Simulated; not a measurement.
Calculated with an electronic-structure code (gas phase, PBE0-D4/def2-TZVP geometries, no zero-point term in ΔE). CCSD(T)/CBS adds triple-zeta CCSD(T) − MP2 to the extrapolated MP2 energy (def2 sets, frozen cores). Functionals use def2-TZVPP. B3LYP here is the variant with VWN-RPA as its local correlation; programs differ in this. HSE06 is defined as in plane-wave codes. For Ge outer-core shells are correlated without core-valence functions, which leaves a few kJ/mol of doubt a bond. Scalar relativity is left out up to krypton. Each species was taken in one conformer, which may not be the lowest.

Reaction (formal exchange of groups at a Ge–C bond): `C=[CH][GeH]([OH])[SH]` + `NCF` → `[OH][GeH]([F])[SH]` + `C=CCN`

```json
{"level": "LDA (SPW92)", "ΔE (kJ/mol)": "-72.0", "difference from CCSD(T)/CBS": "10.2"}
{"level": "revPBE-D4", "ΔE (kJ/mol)": "-76.1", "difference from CCSD(T)/CBS": "6.1"}
{"level": "BLYP-D4", "ΔE (kJ/mol)": "-75.3", "difference from CCSD(T)/CBS": "6.9"}
{"level": "r2SCAN-D4", "ΔE (kJ/mol)": "-79.8", "difference from CCSD(T)/CBS": "2.4"}
{"level": "B97M-V", "ΔE (kJ/mol)": "-87.4", "difference from CCSD(T)/CBS": "-5.2"}
{"level": "PBE0-D4", "ΔE (kJ/mol)": "-76.4", "difference from CCSD(T)/CBS": "5.8"}
{"level": "B3LYP-D4", "ΔE (kJ/mol)": "-77.4", "difference from CCSD(T)/CBS": "4.8"}
{"level": "r2SCANh-D4", "ΔE (kJ/mol)": "-80.1", "difference from CCSD(T)/CBS": "2.1"}
{"level": "r2SCAN0-D4", "ΔE (kJ/mol)": "-80.7", "difference from CCSD(T)/CBS": "1.5"}
{"level": "BHLYP-D4", "ΔE (kJ/mol)": "-80.2", "difference from CCSD(T)/CBS": "2.0"}
{"level": "CAM-B3LYP-D4", "ΔE (kJ/mol)": "-79.9", "difference from CCSD(T)/CBS": "2.3"}
{"level": "ωB97X-V", "ΔE (kJ/mol)": "-80.2", "difference from CCSD(T)/CBS": "2.0"}
{"level": "B2PLYP", "ΔE (kJ/mol)": "-82.7", "difference from CCSD(T)/CBS": "-0.5"}
{"level": "PBE-QIDH", "ΔE (kJ/mol)": "-82.3", "difference from CCSD(T)/CBS": "-0.1"}
{"level": "PBE", "ΔE (kJ/mol)": "-75.6", "difference from CCSD(T)/CBS": "6.6"}
{"level": "revPBE", "ΔE (kJ/mol)": "-76.4", "difference from CCSD(T)/CBS": "5.8"}
{"level": "BLYP", "ΔE (kJ/mol)": "-78.4", "difference from CCSD(T)/CBS": "3.8"}
{"level": "r2SCAN", "ΔE (kJ/mol)": "-80.4", "difference from CCSD(T)/CBS": "1.8"}
{"level": "PBE0", "ΔE (kJ/mol)": "-78.3", "difference from CCSD(T)/CBS": "3.9"}
{"level": "B3LYP", "ΔE (kJ/mol)": "-80.4", "difference from CCSD(T)/CBS": "1.8"}
{"level": "r2SCANh", "ΔE (kJ/mol)": "-80.8", "difference from CCSD(T)/CBS": "1.4"}
{"level": "r2SCAN0", "ΔE (kJ/mol)": "-81.5", "difference from CCSD(T)/CBS": "0.7"}
{"level": "HSE06", "ΔE (kJ/mol)": "-78.1", "difference from CCSD(T)/CBS": "4.1"}
{"level": "BHLYP", "ΔE (kJ/mol)": "-84.0", "difference from CCSD(T)/CBS": "-1.8"}
{"level": "CAM-B3LYP", "ΔE (kJ/mol)": "-82.0", "difference from CCSD(T)/CBS": "0.2"}
{"level": "RPA@PBE/def2-TZVPP", "ΔE (kJ/mol)": "-77.8", "difference from CCSD(T)/CBS": "4.4"}
{"level": "HF/def2-SVP", "ΔE (kJ/mol)": "-74.2", "difference from CCSD(T)/CBS": "8.0"}
{"level": "CCSD/def2-SVP", "ΔE (kJ/mol)": "-84.5", "difference from CCSD(T)/CBS": "-2.3"}
{"level": "CCSD(T)/def2-SVP", "ΔE (kJ/mol)": "-83.7", "difference from CCSD(T)/CBS": "-1.5"}
{"level": "HF/def2-TZVPP", "ΔE (kJ/mol)": "-87.7", "difference from CCSD(T)/CBS": "-5.5"}
{"level": "MP2/def2-TZVPP", "ΔE (kJ/mol)": "-85.1", "difference from CCSD(T)/CBS": "-2.9"}
{"level": "SCS-MP2/def2-TZVPP", "ΔE (kJ/mol)": "-85.9", "difference from CCSD(T)/CBS": "-3.7"}
{"level": "CCSD/def2-TZVPP", "ΔE (kJ/mol)": "-82.7", "difference from CCSD(T)/CBS": "-0.5"}
{"level": "CCSD(T)/def2-TZVPP", "ΔE (kJ/mol)": "-81.1", "difference from CCSD(T)/CBS": "1.1"}
{"level": "HF/def2-QZVPP", "ΔE (kJ/mol)": "-91.3", "difference from CCSD(T)/CBS": "-9.1"}
{"level": "MP2/def2-QZVPP", "ΔE (kJ/mol)": "-87.0", "difference from CCSD(T)/CBS": "-4.8"}
{"level": "SCS-MP2/def2-QZVPP", "ΔE (kJ/mol)": "-88.1", "difference from CCSD(T)/CBS": "-5.9"}
{"level": "HF/CBS(def2)", "ΔE (kJ/mol)": "-91.8", "difference from CCSD(T)/CBS": "-9.6"}
{"level": "MP2/CBS(def2)", "ΔE (kJ/mol)": "-86.2", "difference from CCSD(T)/CBS": "-4.0"}
{"level": "CCSD/CBS(def2)", "ΔE (kJ/mol)": "-83.8", "difference from CCSD(T)/CBS": "-1.6"}
{"level": "CCSD(T)/CBS", "ΔE (kJ/mol)": "-82.2", "difference from CCSD(T)/CBS": "0"}
```

Largest T1 diagnostic among the species: 0.012.

From BLYP to BHLYP (50 % exact exchange), in def2-TZVPP and without D4, ΔE moves by −5.6 kJ/mol. Leaving LDA and LC-ωPBE aside and taking each functional with its dispersion term where it has one, the values, not all of them listed here, spread over 13.7 kJ/mol, from B97M-V to PBE-D4. LDA lies +3.5 kJ/mol from PBE without D4. The D4 term adds +3.1 kJ/mol with B3LYP and +1.9 kJ/mol with PBE0; it sums over pairs of atoms, weighted by their polarisabilities, and B3LYP, whose exchange is more repulsive, gets the larger term.

CCSD(T)/CBS has its own doubt, a few kJ/mol and more with outer-core shells, so smaller differences from it don't rank the levels.

Wall-clock times of runs on species here (7 to 11 atoms): revPBE-D4/def2-TZVPP single point (4 runs), 0.85 to 2.6 s each; PBE-D4/def2-TZVPP single point (4 runs), 1.1 to 3.4 s each; r2SCAN-D4/def2-TZVPP single point (4 runs), 1.9 to 6.5 s each; B3LYP-D4/def2-TZVPP single point (4 runs), 1.4 to 6 s each; MP2/def2-QZVPP single point (4 runs), 6 to 34 s each; PBE0-D4/def2-TZVP vibrational analysis (4 runs), 32 s to 2.4 min each. They ran on 2 to 4 threads of various AMD EPYC and Arm Neoverse processors (where recorded). Some hosts were shared with other jobs. The program was a development build.
